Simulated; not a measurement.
Geometry optimisation, UKS B3LYP-D4/def2-SVP.

Input:

```yaml
crystal:
  periodic: [false, false, false]
  atoms:
    - { symbol: W, position_ang: [0.0, 0.0, 0.0] }
    - { symbol: H, position_ang: [0.0, 0.0, 1.97] }
    - { symbol: H, position_ang: [1.72, 0.0, 0.0] }
    - { symbol: H, position_ang: [0.0, 1.72, 0.0] }
    - { symbol: H, position_ang: [-1.72, 0.0, 0.0] }
    - { symbol: H, position_ang: [0.0, -1.72, 0.0] }
    - { symbol: H, position_ang: [0.0, 0.0, -1.72] }
    - { symbol: C, position_ang: [0.0, 0.0, 3.38] }
    - { symbol: H, position_ang: [-0.5653, -0.8805, 3.7505] }
    - { symbol: H, position_ang: [1.0452, -0.0494, 3.7505] }
    - { symbol: H, position_ang: [-0.4798, 0.9298, 3.7505] }
magnetization:
  spin_polarized: true
  initial_magnetization: 1
basis:
  gaussian: { orbitals: def2-SVP }
hamiltonian:
  xc: b3lyp
  dispersion: d4
relax:
  f_tol: 0.15
  max_steps: 25
  restrain:
    - { distance: [1, 7], at: 1.11, k: 30.0 }
    - { distance: [0, 1], at: 2.92, k: 30.0 }
output:
  orbitals: {}
```

Launched with:

```bash
$ dft run input.yaml --threads 2 --pin off --max-ram 3072MiB --backend cpu --events-out ev --progress --plain --runs-dir out
```

Question: Where does it end, and by what steps?

Answer: The run converged. The restraints hold the end off the free minimum. After 6 steps the energy has fallen by 4.908 eV (the restraints' own energy left out); H7 moved furthest, 0.63 Å. Parted: W1–H2 (1.97 → 2.92 Å). Joined: H2–C8 (1.41 → 1.10 Å).

```
step  energy less start (eV)  largest force component (eV/Å)  accepted
   0                  0.0000                           4.647       yes
   1                 -1.5792                           3.716       yes
   2                 -2.6929                           6.645       yes
   3                 -3.8378                           4.657       yes
   4                 -4.7090                           1.863       yes
   5                 -4.9032                           0.527       yes
   6                 -4.9082                           0.138       yes
```

```xyz
11
Properties=species:S:1:pos:R:3
W 0.000 0.000 -0.614
H 0.000 0.000 2.305
H 1.481 0.000 0.205
H 0.000 1.481 0.205
H -1.481 0.000 0.206
H 0.000 -1.481 0.206
H 0.000 0.000 -2.347
C 0.000 0.000 3.410
H -0.561 -0.874 3.769
H 1.037 -0.049 3.769
H -0.476 0.923 3.769
```

Run time: 53 s on 2 threads of Arm Neoverse V2 (shared host), peak memory 0.28 GiB.
